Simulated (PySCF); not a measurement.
BeF₂, charge +1, doublet, at a GFN2-xTB geometry (such geometries of metal compounds can be far from the true shape) (a state made from the parent by changing its charge; the spin is typed, not shown lowest); M06/6-31G* run with PySCF.

A correct input:

Input for PySCF:
```python
from pyscf import gto, scf, dft

mol = gto.M(
    atom='''
Be    0.000000    0.000000    0.000000
F    -0.000000   -0.000000   -1.402713
F     0.000000    0.000000    1.402713
''',
    basis='6-31g*',
    charge=1,
    spin=1,
    verbose=4,
)

mf = dft.UKS(mol)
mf.xc = 'm06'
mf.kernel()
```

It converges to -213.98615 Eh.

Edit:
```diff
     spin=1,
+    unit='Bohr',
 )
```

Question: What does the program do after this edit?

Answer: unit='Bohr' was typed over coordinates in ångström. The run ends without an error, but with the wrong result: -211.48977 Eh against -213.98615 Eh for the correct input (2.50 Eh). Signs: nuclear repulsion 80.20 Eh in place of 42.44 Eh; <S^2> 0.75 in place of 0.76.

Edit:
```diff
     spin=1,
+    max_memory=4,
 )
```

Question: What does the program do after this edit?

Answer: max_memory was typed in GB, but PySCF reads MB. The program accepts it and gives the same energy as the correct input, -213.98615 Eh, so here the slip does no harm.

Edit:
```diff
 mf = dft.UKS(mol)
-mf.xc = 'm06'
+mf.xc = 'm006'
 mf.kernel()
```

Question: What happens when this is run?

Answer: The functional is misspelt as m006. The program stops before any SCF cycle: `KeyError: "LibXCFunctional: name 'M006' not found."`.

Edit:
```diff
 mf.xc = 'm06'
-mf.kernel()
+mf.kernel
+print('E =', mf.e_tot)
```

Question: Predict the outcome of the edited job.

Answer: mf.kernel was named but not called. No SCF is run; the script ends without an error and prints an energy of 0.
